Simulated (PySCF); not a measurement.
SnHMe2(NHEt), C4H13NSn.
SMILES: `[H][Sn]([CH3])([CH3])[NH]CC`

The closed-shell ground state was solved at several levels (PySCF, density fitting, gas phase). The structure is a single PBE0-D3(BJ)/def2-SVP conformer in the gas phase; no vibrational or solvent corrections. Atoms past krypton carry effective core potentials; spin–orbit coupling is left out.

```
                         level  basis functions  total energy (Eh)  HOMO (eV)  LUMO (eV)  gap (eV)  dipole (D)
KT2/pcSseg-1 (def2-TZVP on Sn)              200          -434.1711      -4.94      -0.33      4.61        0.27
           CAM-B3LYP/def2-SVPD              236          -428.9939      -7.61       0.97      8.58        0.34
```

**Question.** What might PBE0/pcSseg-1 (def2-TZVP on Sn) (200 basis functions) give for the same quantities?

**Answer.** Total energy -429.0084 Eh, HOMO -6.15 eV, LUMO 0.72 eV, gap 6.87 eV, dipole 0.30 D.

**Question.** Over all these levels, which gives the widest orbital gap and which the narrowest?

**Answer.** CAM-B3LYP/def2-SVPD (range-separated hybrid) has the widest, 8.58 eV, and KT2/pcSseg-1 (def2-TZVP on Sn) (GGA) the narrowest, 4.61 eV. Functional and basis both differ between the two, so the spread mixes both effects.

**Question.** How far do the dipole and the HOMO energy spread over the levels?

**Answer.** The dipole runs from 0.27 to 0.34 D (mean 0.31 D) and the HOMO from -7.61 to -4.94 eV.

Wall-clock times with 19 atoms in the input: PBE0/pcSseg-1 Sn:def2-TZVP NMR shielding, 1.8 min; KT2/pcSseg-1 Sn:def2-TZVP NMR shielding, 2.2 min; TDDFT CAM-B3LYP/def2-SVPD, 2.9 min. They ran on one thread of Intel Xeon at 2.5 GHz. The times give a sense of scale, and aren't a controlled comparison. The hosts were shared with other jobs, which can slow a run.
